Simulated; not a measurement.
Ideal-gas functions of CH4FInO2, SMILES `C[O][In]([OH])[F]` at 500 K and 1 bar, from a frequency run at PBE0-D4/def2-TZVP.

Molar mass 181.86 g/mol, point group Cs (symmetry number 1), electronic degeneracy 1, moments of inertia 103.763, 232.49, 333.077 u Å². Harmonic wavenumbers (cm⁻¹, unscaled): 46, 73, 91, 118, 155, 226, 311, 549, 599, 620, 850, 1105, 1172, 1188, 1478, 1491, 1494, 3002, 3061, 3090, 3874.

Use S(trans) = R[1.5 ln M + 2.5 ln T − 1.1517]; rotational temperatures θ = 24.2544 K / I; S(rot) = R[ln(√π/σ · √(T³/θAθBθC)) + 1.5]; for each mode x = 1.438777 ν̃/T, S = R[x/(eˣ − 1) − ln(1 − e⁻ˣ)] and H = RT x/(eˣ − 1); 1 cm⁻¹ = 0.0119627 kJ/mol; R = 8.31446 J/(mol·K).

By hand: the entropy, in J/(mol·K).

Translation 184.5. Rotation: θ = 0.2337, 0.1043, 0.0728 K, giving 121.1. Vibration, mode by mode: 25.13, 21.30, 19.48, 17.33, 15.10, 12.04, 9.51, 5.33, 4.75, 4.52, 2.68, 1.50, 1.29, 1.24, 0.63, 0.61, 0.61, 0.01, 0.01, 0.01, 0.00, in all 143.1. Electronic 0.0. Sum 448.7 J/(mol·K).

By hand: H − E and G − E in kJ/mol, counted from the electronic energy.

Zero-point energy ½ × 24593 × 0.0119627 = 147.1; thermal vibration 31.6; translation, rotation and pV give 4 RT = 16.6. H − E = 195.3 kJ/mol, and G − E = 195.3 − 500 × 448.7/1000 = -29.0 kJ/mol.

Vibration gives 32 % of the entropy, 83.3 J/(mol·K) of it from the modes under 150 cm⁻¹: soft modes count most, and the harmonic formula is weakest for them. The sum counts one conformer and one mirror image; others add a mixing term.

Wall-clock times of runs on this molecule (9 atoms): PBE0-D4/def2-TZVP relaxation, 34 s; PBE0-D4/def2-TZVP vibrational analysis, 2.3 min. They ran on 4 threads of Arm Neoverse V1. The hosts were shared with other jobs. The program was a development build.
